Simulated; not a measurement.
Consider the ligand exchange at the Si–C bond: `O=C([SiH3])O[SiH3]` + `OBF` → `FBO[SiH3]` + `O=CO[SiH3]`.

Computed with an electronic-structure code on PBE0-D4/def2-TZVP structures; ΔE is electronic, products minus reactants. CCSD(T)/CBS adds triple-zeta CCSD(T) − MP2 to the extrapolated MP2 energy (def2 sets, frozen cores). This one scheme is used for every species. Functionals use def2-TZVPP. B3LYP here is the variant with VWN-RPA as its local correlation; programs differ in this. Each species was taken in one conformer, which may not be the lowest.

CCSD(T)/CBS gives -99.1 kJ/mol.

Another level gave -90.4 kJ/mol. Which?
A. PBE0-D4/def2-TZVPP
B. r2SCAN/def2-TZVPP
C. B3LYP/def2-TZVPP
D. HF/def2-TZVPP

A. PBE0-D4 -90.4, r2SCAN -96.3, HF/def2-TZVPP -125.5, B3LYP -100.5 kJ/mol.

Largest T1 diagnostic among the species: 0.016.

The D4 term adds +3.5 kJ/mol with B3LYP and +2.0 kJ/mol with PBE0; it sums over pairs of atoms, weighted by their polarisabilities, and B3LYP, whose exchange is more repulsive, gets the larger term. From PBE to PBE0 (25 % exact exchange), in def2-TZVPP and without D4, ΔE moves by −9.5 kJ/mol. In def2-TZVPP, CCSD(T) changes the Hartree–Fock value by +26.1 kJ/mol (the triples alone add +4.7 kJ/mol) and MP2 changes it by +22.5 kJ/mol.

CCSD(T)/CBS has its own doubt, a few kJ/mol and more with outer-core shells, so smaller differences from it don't rank the levels.

Wall times of runs on species here (5 to 11 atoms): PBE0-D4/def2-TZVPP single point (4 runs), 1.6 to 3.4 s each on 2 to 4 threads; PBE0-D4/def2-TZVP vibrational analysis (3 runs), 33 s to 2.2 min each on 2 threads. They ran on various AMD EPYC and Arm Neoverse processors (where recorded). Some hosts were shared with other jobs. The program was a development build.
